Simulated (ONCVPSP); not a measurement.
rubidium: ONCV pseudisation with PBEsol, scalar-relativistic reference atom.

ONCVPSP 4.0.1 input, shortened (lines: element, Z, core and valence counts, functional; n l f; lmax; l rc ep ncon nbas qcut; lloc lpopt rc5 dvloc0; l nproj debl; icmod fcfact rcfact), PBEsol, scalar-relativistic:

```
  Rb 37.00    6    3  -116133      upf
    1    0    2.00
    2    0    2.00
    2    1    6.00
    3    0    2.00
    3    1    6.00
    3    2   10.00
    4    0    2.00
    4    1    6.00
    5    1    1.00
    3
    0    2.25    0.00    4    8    6.70
    1    0.50    0.00    3    6   22.70
    2    1.75    0.04    5    9    6.50
    3    1.95    0.02    4    8    6.10
    4    2    0.50    0.00
    0    2    3.60
    1    2    3.80
    2    2    3.80
    3    2    3.10
    3    2.75    1.15
```

Problem. Is a potential produced?

Solution. No. ONCVPSP 4.0.1 stopped with "oncvpsp: lschvkbb ERROR 2 1 100": the bound-state solver with the separable projectors failed. The 4p radius of 0.50 bohr lies inside the outermost node of the all-electron wave at 0.64 bohr.

Timing: the ONCVPSP run behind this lasted 4.2 s of wall time on one thread (processor not recorded).
